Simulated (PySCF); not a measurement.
One ligand Y is varied and pulled off as a radical: Cd(F)1–Y. Gas-phase values, no solvent. One relaxed conformer stands for each flexible species; it need not be the lowest. Multiplicities are imposed; where one is given, others were not computed. Strings in code marks are SMILES.

The HOMO from two functionals at the same geometries (BP86-D3(BJ)/def2-SVP), both in PySCF: PBE-D3(BJ)/def2-TZVP and TPSSh-D3(BJ)/def2-TZVP. 

```csv
species,PBE-D3(BJ)/def2-TZVP (eV),TPSSh-D3(BJ)/def2-TZVP (eV)
Y = Cl ([Cd(F)(Cl)]),-7.70,-8.33
Y = Br ([Cd(F)(Br)]),-7.37,-7.95
Y = OH ([Cd(F)(OH)]),-6.83,-7.55
Y = N(CH3)2,-4.98,-5.50
```

Over these rows, drawn at random from the members with no instability flagged (it was tested for open shells, ions and some series alone), PBE minus TPSSh-D3(BJ): mean +0.61 eV, from +0.52 eV to +0.71 eV.
